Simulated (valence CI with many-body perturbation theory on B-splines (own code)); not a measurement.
Db⁶⁶⁺: one-electron terms

Calculated by relativistic CI+MBPT: three valence electrons over a frozen Dirac-Fock core [Kr], radial functions for each j: 7 s, 7 p, 8 d, 6 f, 4 g, 1 h, with the one-electron correlation potential Σ1 (screened to all orders), the two-electron term Σ2, the three-electron term Σ3, Breit, model QED; selected single and double excitations, second order for the rest, scaled by the run's own slope (own B-spline code, finite nucleus).

No measured spectrum was set against this ion. As an estimate, large intervals hold to a few tenths of a per cent, small ones and those within an open d or f shell to about a per cent. Excitations out of the core, of the other parity, are not computed and may begin above about 226 eV (a cautious bound); beyond it only levels of the ground parity were kept, without lifetimes.

These are the spectroscopic orbitals of the CI (the correlating ones are not listed), shaped by the core and the other valence electrons. h is the expectation value of the core's Dirac-Fock operator, without the valence repulsion; Σ1 is computed up to l = 3 at one energy for each symmetry, that of its lowest orbital but kept below the first core excitation, so for empty shells it is not the orbital's own correlation shift; Breit and QED include the response of the core.

```tsv
Orbital	h (hartree)	Σ1 (cm⁻¹)	Breit (cm⁻¹)	QED (cm⁻¹)	⟨r⟩ (bohr)
5s1/2	-128.94	-14111	27764	20092	0.4090
6s1/2	-84.701	-5700	14514	10785	0.6216
7s1/2	-59.925	-3005	8416	6424	0.8795
5p1/2	-125.34	-14965	42341	3706	0.4073
6p1/2	-82.731	-6221	22665	2024	0.6229
7p1/2	-58.734	-3321	13093	1217	0.8838
5p3/2	-114.8	-11118	19516	4181	0.4470
6p3/2	-77.027	-4939	10793	2339	0.6705
7p3/2	-55.296	-2721	7610	1429	0.9400
4d3/2	-180.08	-26848	40063	-2321	0.2503
5d3/2	-109.52	-13582	18230	-810	0.4378
6d3/2	-74.128	-6337	10045	-414	0.6682
4d5/2	-175.66	-24776	25518	-262	0.2581
5d5/2	-107.46	-13094	11819	95.7	0.4472
6d5/2	-72.986	-6040	6588	80.8	0.6795
4f5/2	-163.53	-50988	16124	-2806	0.2303
5f5/2	-102.12	-13465	7227	-1110	0.4260
4f7/2	-162.13	-41149	6861	-1800	0.2338
5f7/2	-101.44	-12394	3143	-647	0.4298
5g7/2	-97.416		498	-586	0.3900
5g9/2	-97.137		-723	-370	0.3921
```

Among the shells of the start configuration 4d3, Σ1 is largest in size for 4d3/2, where it is 0.068 % of h.

Lowest root of each symmetry, sizes in configuration state functions:

```tsv
J	Parity	Roots	Reference	Variational	Second order	Change by selected CI (cm⁻¹)	Change by second order (cm⁻¹)
1/2	even	2	59	2161	2449	-3095	-1
3/2	even	5	104	3998	4286	-3411	-1
5/2	even	5	126	4824	5525	-2397	-1
7/2	even	3	123	4508	6074	-2903	-1
9/2	even	3	107	3879	5495	-2806	-1
11/2	even	1	75	2576	4707	-2731	-1
1/2	odd	2	71	3106	2506	-2772	0
3/2	odd	2	126	4864	6702	-4123	-1
5/2	odd	3	150	5782	7024	-4446	-2
7/2	odd	2	150	5588	5016	-2129	-2
9/2	odd	2	128	5189	4174	-2211	-1
11/2	odd	1	95	3871	3433	-2618	-3
```

Cost: the run behind this took 28 s of wall time on one thread of Intel Xeon at 2.3 GHz. The host was shared, so the time is rough.
